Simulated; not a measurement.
Values are calculated unless marked as measured or tabulated.
Species: Fr33+. Configuration: [Xe] (not the ground configuration). Code: a radial shooting solver on a logarithmic mesh with Libxc functionals. Model: scalar-relativistic Kohn-Sham, r2SCAN, spin-polarised, spherical densities, finite nucleus; meta-GGA in the generalised Kohn-Sham scheme; Fermi nuclear charge, rms radius 5.6951 fm.

Unscreened Slater integrals over Kohn-Sham orbitals (eV). They are taken over the spin-up orbitals.

F0(5p,5p): 37.702
F2(5p,5p): 20.180
F0(5p,5s): 38.742
G1(5p,5s): 26.142
F0(5p,4d): 45.479
F2(5p,4d): 16.064
G1(5p,4d): 4.4519
G3(5p,4d): 4.5912
F0(5s,5s): 39.929
F0(5s,4d): 47.512
G2(5s,4d): 5.3972
F0(4d,4d): 69.285
F2(4d,4d): 35.315
F4(4d,4d): 24.012

Run time: the calculation behind this took 0.21 s on one thread (processor not recorded).
